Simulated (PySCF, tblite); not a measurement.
Structures optimised with GFN2-xTB, isolated species. One conformer each, none proved a minimum here. Atom numbers follow the mapped SMILES.

Task: Rank these C–N bonds from shortest to longest.
A. C2–N3 in `[CH3:1][CH2:2][N:3]([SiH3:4])/[N:5]=[CH:6]\[CH:7]([CH3:8])[CH3:9]` with C1–C2–N3–Si4 -83°, C2–N3–N5–C6 -171°, N5–C6–C7–C8 -103°
B. C3–N4 in `[CH2:1]=[CH:2][CH2:3][NH:4][SiH2:5][SiH2:6][NH2:7]` with C1–C2–C3–N4 123°, C2–C3–N4–Si5 86°, C3–N4–Si5–Si6 178°, N4–Si5–Si6–N7 -167°, Si5–Si6–N7–H -174° and 49°
C. C2–N3 in `[CH3:1]/[CH:2]=[N:3]\[N:4]([SiH3:5])[CH2:6][CH2:7][CH2:8][CH3:9]` with C2–N3–N4–Si5 -6°, N3–N4–C6–C7 -89°, N4–C6–C7–C8 -178°, C6–C7–C8–C9 -179°

Result: C (1.263 Å), B (1.446 Å), A (1.457 Å).

- 1.263 Å: drawn double, C=N carbon to C=N nitrogen
- 1.446 Å: drawn single, sp3 carbon bound to nitrogen to silicon-bound nitrogen
- 1.457 Å: drawn single, sp3 carbon bound to nitrogen to silicon-bound nitrogen

All values are computed, not measured.
